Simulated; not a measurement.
Reactions of CH7AlSiTe (`[SiH3][CH2][AlH][TeH]`).

Computed with an electronic-structure code on PBE0-D4/def2-TZVP structures; ΔE is electronic, products minus reactants. CCSD(T)/CBS adds triple-zeta CCSD(T) − MP2 to the extrapolated MP2 energy (def2 sets, frozen cores). This one scheme is used for every species, atoms too. DFT in def2-TZVPP. Open shells (•) are unrestricted, without spin–orbit coupling. Spin–orbit coupling would lower the free atoms: a little for Al, C, Si; strongly for Te. Elements past krypton have def2 core potentials. Bonds to Br, Ge, Te are less sure, by a few kJ/mol each and by 10 to 20 or more in all where they break to atoms, as the def2 sets lack core-valence functions. Scalar relativity is left out up to krypton. Each species was taken in one conformer, which may not be the lowest.

```csv
reaction,ωB97M-V (kcal/mol),HF/CBS(def2) (kcal/mol),CCSD/CBS(def2) (kcal/mol),r2SCAN-D4 (kcal/mol)
`[SiH3][CH2][AlH][TeH]` + `N[SiH3]` → `[SiH3][NH][AlH][TeH]` + `C[SiH3]`,-20.7,-23.1,-21.4,-21.0
`[SiH3][CH2][AlH][TeH]` + H–F → `[F][AlH][CH2][SiH3]` + H₂Te,-16.7,-20.3,-15.0,-16.0
`[SiH3][CH2][AlH][TeH]` + `[NH2][GeH2][OH]` → `[OH][GeH2][NH][SiH3]` + `[CH3][AlH][TeH]`,-12.5,-15.5,-12.7,-11.9
`[SiH3][CH2][AlH][TeH]` → `[SiH2]` + `[CH3][AlH][TeH]`,57.8,53.4,58.0,63.5
`[SiH3][CH2][AlH][TeH]` + `[SiH3][NH][GeH3]` → `[SiH3][SiH2][NH][GeH3]` + `[CH3][AlH][TeH]`,3.9,4.3,3.4,1.7
`[SiH3][CH2][AlH][TeH]` + HBr → `[SiH3][CH2][AlH][Br]` + H₂Te,-11.6,-14.3,-10.8,-10.8
`[SiH3][CH2][AlH][TeH]` → Al• + C• + 7 H• + Si• + Te•,791.3,596.5,787.9,793.2
`[SiH3][CH2][AlH][TeH]` + `C=[CH][AlH][F]` → `C=[CH][Al]([F])[SiH3]` + `[CH3][AlH][TeH]`,2.1,1.8,1.2,-0.3
`[SiH3][CH2][AlH][TeH]` + HCl → `[SiH3][CH2][AlH][Cl]` + H₂Te,-11.8,-14.4,-10.4,-11.1
`[SiH3][CH2][AlH][TeH]` → `C[Te][AlH][SiH3]`,12.7,12.0,10.4,10.1
```

**Question.** Give the CCSD(T)/CBS values in the same order. (Best estimate.)

**Answer.** The calculation gave: -21.2, -14.0, -12.3, 59.3, 3.4, -10.1, 797.2, 1.2, -9.7, 9.8 kcal/mol.

Largest T1 diagnostic: 0.018, for Al•.

Wall-clock times of runs on species here (2 to 13 atoms): PBE0-D4/def2-TZVPP single point (20 runs), 0.15 to 8.5 s each; B97M-V/def2-TZVPP single point (14 runs), 0.45 to 16 s each; r2SCAN-D4/def2-TZVPP single point (20 runs), 0.5 to 11 s each; PBE0-D4/def2-TZVP relaxation (20 runs), 0.65 s to 1.9 min each; PBE0-D4/def2-TZVP vibrational analysis (14 runs), 0.9 s to 5.2 min each; CCSD(T)/def2-TZVPP single point (20 runs), 0.25 s to 6.2 min each. They ran on 2 to 4 threads of various AMD EPYC, Arm Neoverse and Intel Xeon processors (where recorded). Some hosts were shared with other jobs. The program was a development build.
